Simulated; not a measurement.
Ni3+, configuration [Ar] 3d7.

Calculated with a radial shooting solver on a logarithmic mesh with Libxc functionals: scalar-relativistic Kohn-Sham, PBE, spin-unpolarised, spherical densities, finite nucleus; Fermi nuclear charge, rms radius 3.7757 fm.

Energy parts (Ry):
total: -3036.34832
kinetic: 3078.68228
electron-nucleus: -7215.31729
Hartree: 1224.63337
exchange-correlation: -124.34668

Orbitals (lengths in bohr, moments of r in powers of bohr; r(90%) holds 90 % of the orbital's charge):
orbital,occ.,eigenvalue (Ry),r(90%)
1s,2,-606.5452,0.0966
2s,2,-75.13240,0.379
2p,6,-65.05178,0.352
3s,2,-11.06758,1.10
3p,6,-8.13681,1.18
3d,7,-3.45908,1.52

The highest occupied level is 3d at -47.063 eV. The density falls to 0.001 e/bohr^3 at r = 2.68 bohr. The electron density at the nucleus is 1.978e+04 e/bohr^3 (large components only).

Run time: the run behind this took 0.07 s (wall time) on one thread (processor not recorded).
